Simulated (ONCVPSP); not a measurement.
# Scattering properties, ONCV potential for Pt (Z = 78)

- Element: Pt
- Generator: ONCVPSP 4.0.1
- Type: optimised norm-conserving Vanderbilt (ONCV)
- Functional: PBE
- Relativity: scalar-relativistic
- Frozen core: [Kr] 4d10 4f14
- Valence charge: 18
- Reference configuration: 5s2 5p6 5d7 (charge +3)
- Partial waves: 5s: rc 1.05 bohr, ncon 4, nbas 7, qcut 6.7 1/bohr, 2 projectors, debl 3 Ha; 5p: rc 1.10 bohr, ncon 4, nbas 7, qcut 8.3 1/bohr, 1 projector; 5d: rc 1.35 bohr, ncon 4, nbas 8, qcut 7.1 1/bohr, 3 projectors, debl 3.1 Ha
- Local potential: polynomial inside 0.70 bohr (lpopt 4, dvloc0 4 Ha)
- Core correction: Teter function, fcfact 2.75, rcfact 1.05

In the s channel the program set the typed energies aside and used -5.036, 0.250 Ha.

The phase is arctan(r·R′/R) of the radial function R(r), unwrapped; energies in Ha, scanned from -7 to 5 Ha. A pole is an energy at which the radial function vanishes at the test radius. The pseudo phase is shifted by a multiple of π to meet the all-electron one at the reference energy, and phase errors are pseudo minus all-electron; the curves can meet again beyond the range given. Levels narrower than the energy grid can be missing from the lists of poles.

Task: For each channel, where are the poles, and over which energies does the pseudopotential scatter like the atom?

Result:

```csv
channel,radius (bohr),reference energy (Ha),"poles, all-electron","poles, pseudo",unbroken range about the reference energy with phases within 0.05 rad,phase error 1 Ha above the reference energy (rad)
s,1.07,-5.04,0.01,0.01,the whole range,-0.000
p,1.11,-3.34,2.27,"-0.35, 4.09",below -0.9,-0.005
d,1.37,-1.42,1.93,1.93,the whole range,-0.000
```

Note: ghosts flagged at negative energy: s at -40.0 eV; GHOST(+) flagged for p at 8.8 eV. A true bound ghost makes a file unfit for plane-wave use.

Phases in the p channel:

```
E (Ha)  all-electron  pseudo
 -6.96         0.751   0.715
 -6.32         0.525   0.482
 -5.68         0.186   0.142
 -5.04        -0.245  -0.275
 -4.40        -0.642  -0.653
 -3.76        -0.924  -0.925
 -3.12        -1.108  -1.108
 -2.48        -1.231  -1.235
 -1.84        -1.318  -1.331
 -1.20        -1.382  -1.413
 -0.56        -1.432  -1.513
  0.08        -1.472  -2.163
  0.72        -1.506  -4.471
  1.36        -1.535  -4.577
  2.00        -1.561  -4.625
  2.64        -1.584  -4.657
  3.28        -1.607  -4.684
  3.92        -1.628  -4.707
  4.56        -1.650  -4.727
```

Timing: the ONCVPSP run behind this took 5.5 s on one thread (processor not recorded).
